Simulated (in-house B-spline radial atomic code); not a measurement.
Ionisation energies along the 31-electron series, configuration [Ar] 3d10 4s2 4p1, as differences of self-consistent energies. Dirac energy differences include first-order Breit, QED and recoil terms. NIST's values go from ground level to ground level; the uncertainty of those that are theory runs from under 0.1 % in few-electron ions to several per cent in heavy many-electron ones. Computed with a radial B-spline atomic code at the basis-set limit: Dirac-Hartree-Fock, average of the configuration, finite nuclei.

```
  ion  configuration after  ionisation energy (eV)  IE/(q+1)² (eV)  Breit and QED recoil part (eV)  tabulated value (eV)    tabulated kind  computed minus tabulated (eV)
Fm69+        [Ar] 3d10 4s2                  5181.2          1.0574                         -7.9945                  5510  tabulated theory                           -329
Md70+        [Ar] 3d10 4s2                  5328.6          1.0571                          -8.348                  5680  tabulated theory                           -351
No71+        [Ar] 3d10 4s2                       ?               ?                               ?                     ?  tabulated theory                              ?
Lr72+        [Ar] 3d10 4s2                  5630.9          1.0567                         -9.0935                  6030  tabulated theory                           -399
Rf73+        [Ar] 3d10 4s2                  5785.8          1.0566                         -9.4865                  6200  tabulated theory                           -414
Db74+        [Ar] 3d10 4s2                  5943.4          1.0566                         -9.8936                  6380  tabulated theory                           -437
Sg75+        [Ar] 3d10 4s2                       ?               ?                               ?                     ?  tabulated theory                              ?
Bh76+        [Ar] 3d10 4s2                  6266.3          1.0569                         -10.752                  6760  tabulated theory                           -494
Hs77+        [Ar] 3d10 4s2                  6431.9          1.0572                         -11.205                  6950  tabulated theory                           -518
```

(1) Fill in the row of No71+.

(2) Fill in the row of Sg75+.

Where a p, d or f electron is removed, the computed value is a mean over both j, so it misses the tabulated one by a part of the spin-orbit splitting; averaging over terms and missing correlation add to the gap, relatively most at low charge.

Answers

(1) ionisation energy (eV): 5478.5; IE/(q+1)² (eV): 1.0568; Breit and QED recoil part (eV): -8.7142; tabulated value (eV): 5850; computed minus tabulated (eV): -371.

(2) ionisation energy (eV): 6103.5; IE/(q+1)² (eV): 1.0567; Breit and QED recoil part (eV): -10.315; tabulated value (eV): 6570; computed minus tabulated (eV): -466.

Timing: 18 timed runs behind this took 0.37 to 0.95 s of wall time each (median 0.55 s), on one thread (processor not recorded).
